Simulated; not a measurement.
Values are calculated unless marked as measured or tabulated.
All-electron atom: the francium ion Fr3+ in [Hg] 6p4. Level of theory: non-relativistic Kohn-Sham, OLYP, spin-polarised, spherical densities, point nucleus; open shells are filled with parallel spins first (spin-orbit coupling, left out, can overturn this in heavy ions); relativity is left out, which matters for an element this heavy (a radial shooting solver on a logarithmic mesh with Libxc functionals).

X-ray form factor f0, the Fourier transform of the density (f0(0) = 84):

sin(theta)/lambda (1/angstrom)  f0 (electrons)
0.05                                    83.046
0.1                                     80.430
0.15                                    76.744
0.2                                     72.630
0.25                                    68.545
0.3                                     64.705
0.4                                     57.855
0.5                                     51.888
0.6                                     46.677
0.8                                     38.438
1                                       32.292
1.25                                    26.126
1.5                                     21.279
2                                       15.501

The calculation behind this took 0.3 s of wall time on one thread (processor not recorded).
